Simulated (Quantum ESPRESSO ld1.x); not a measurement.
The nuclear charge of neutral einsteinium is varied continuously with 99 electrons held in [Rn] 5f11 7s2. Method: Dirac Kohn-Sham, relativistic LDA (MacDonald-Vosko exchange, VWN5 correlation), spin-unpolarised, spherical densities, point nucleus; open shells are shared between the two j in proportion to 2j + 1; computed with ld1.x of Quantum ESPRESSO 7.5. By the Hellmann-Feynman theorem dE/dZ = E(electron-nucleus)/Z, the electronic potential at the nucleus.

Z,E (hartree),E(electron-nucleus)/Z (hartree),HOMO,e(HOMO) (eV),<r> HOMO (bohr)
98.8,-33720.40,-899.212,5f7/2,-1.766,1.219
99,-33900.59,-902.738,5f7/2,-3.948,1.191
99.2,-34081.49,-906.275,7s1/2,-5.488,3.710
99.4,-34263.10,-909.825,7s1/2,-6.843,3.584
99.6,-34445.42,-913.386,7s1/2,-8.266,3.473
99.8,-34628.46,-916.961,7s1/2,-9.753,3.373
100,-34812.21,-920.549,7s1/2,-11.301,3.282

The central difference of E at Z = 99 is -902.740 hartree, to compare with the third column; the second derivative is -17.7 hartree.

Cost: 7 timed runs behind this needed 0.93 to 1.1 s of wall time each (median 1 s), on one thread of Intel Xeon at 2.6 GHz. The hosts were shared with other jobs.
